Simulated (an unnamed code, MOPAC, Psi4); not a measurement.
Molecule: C$_{3}$, charge 0, multiplicity 1. SMILES: [C]=C=[C]
Coordinates optimised at B3LYP-D3(BJ)/def2-TZVP (unnamed code):
```xyz
3

C      0.0000     0.0000    -1.2873
C      0.0000     0.0000     0.0000
C      0.0000     0.0000     1.2873
```
Charge 0, spin multiplicity 1.

Wanted: vertical ionisation energy to the doublet, in eV. Set-up: UHF or UKS for open shells; dispersion terms only where a functional's name holds one; non-relativistic; no spin-orbit coupling; each state is the SCF solution reached for its charge and spin; 6-31G* and kin with 6d, 5d where marked. Ab initio and DFT rows: single points at B3LYP-D3(BJ) geometries (unnamed code). Semi-empirical rows: differences of heats of formation at the shared geometry for vertical values.

```tsv
species	coefficient	E at wB97X-D/6-31G* (Psi4), Eh	E at PBE0/def2-TZVPD (unnamed code), Eh	heat of formation at PM3 (MOPAC), kcal/mol
charge 1, doublet	+1	-113.53680	-113.48616	475.30
charge 0, singlet	-1	-113.99019	-113.93081	206.63
```

 1 Eh = 27.2114 eV and 1 eV = 23.0605 kcal/mol.

The cation's <S²> is 0.76 at wB97X-D, 0.96 at PBE0 and 0.78 at PM3. The PBE0 solution is thus strongly spin-contaminated, not a pure doublet, and the levels may not describe the same cation state.

Q: Work the quantity out at each level.

A: 
- wB97X-D/6-31G*: the sum of coefficient times E is 0.45339 Eh, or 12.337 eV. Result: 12.34 eV.
- PBE0/def2-TZVPD: the sum of coefficient times E is 0.44465 Eh, or 12.100 eV. Result: 12.10 eV.
- PM3: the sum of coefficient times heat of formation is 268.67 kcal/mol, or 11.65 eV.
